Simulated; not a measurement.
All-electron atom: the lawrencium ion Lr52+ in [Kr] 4d10 4f5.

Method: scalar-relativistic Kohn-Sham, SOGGA, spin-polarised, spherical densities, point nucleus; open shells are filled with parallel spins first (spin-orbit coupling, left out, can overturn this in heavy ions); computed with a radial shooting solver on a logarithmic mesh with Libxc functionals.

Energy parts (Ry):
part                        energy
total                  -71404.8264
kinetic                 90327.4790
electron-nucleus      -176474.5121
Hartree                 15680.8884
exchange-correlation     -938.6816

Orbitals (lengths in bohr, moments of r in powers of bohr):
| orbital | occ. | eigenvalue (Ry) | <1/r> |
|---|---|---|---|
| 1s up | 1 | -11524.55 | 154.8 |
| 1s down | 1 | -11524.56 | 154.8 |
| 2s up | 1 | -2401.759 | 36.47 |
| 2s down | 1 | -2401.727 | 36.47 |
| 2p up | 3 | -1933.791 | 27.99 |
| 2p down | 3 | -1933.757 | 27.99 |
| 3s up | 1 | -759.6639 | 13.28 |
| 3s down | 1 | -758.9594 | 13.29 |
| 3p up | 3 | -632.6138 | 10.97 |
| 3p down | 3 | -631.8252 | 10.98 |
| 3d up | 5 | -543.7682 | 10.01 |
| 3d down | 5 | -543.1449 | 10.02 |
| 4s up | 1 | -322.9600 | 6.090 |
| 4s down | 1 | -321.9555 | 6.079 |
| 4p up | 3 | -278.9957 | 5.223 |
| 4p down | 3 | -278.0963 | 5.213 |
| 4d up | 5 | -244.1950 | 4.784 |
| 4d down | 5 | -243.2969 | 4.773 |
| 4f up | 5 | -213.0498 | 4.489 |
| 4f down | 0 | -211.9511 | 4.482 |
| 5s up | 0 | -175.4567 | 3.315 |
| 5s down | 0 | -175.0022 | 3.307 |
| 5p up | 0 | -156.8743 | 2.942 |
| 5p down | 0 | -156.4846 | 2.935 |

The highest occupied level is 4f up at -2898.7 eV. For comparison, the ionisation energy in NIST's Atomic Spectra Database is 2860 eV (theoretical). In exact Kohn-Sham theory the highest level is minus the ionisation energy, but local and semilocal functionals leave it too shallow, through self-interaction and a potential that decays too fast; potentials with the right tail come closer.

Time and hardware: the calculation behind this took 0.45 s on one thread (processor not recorded).
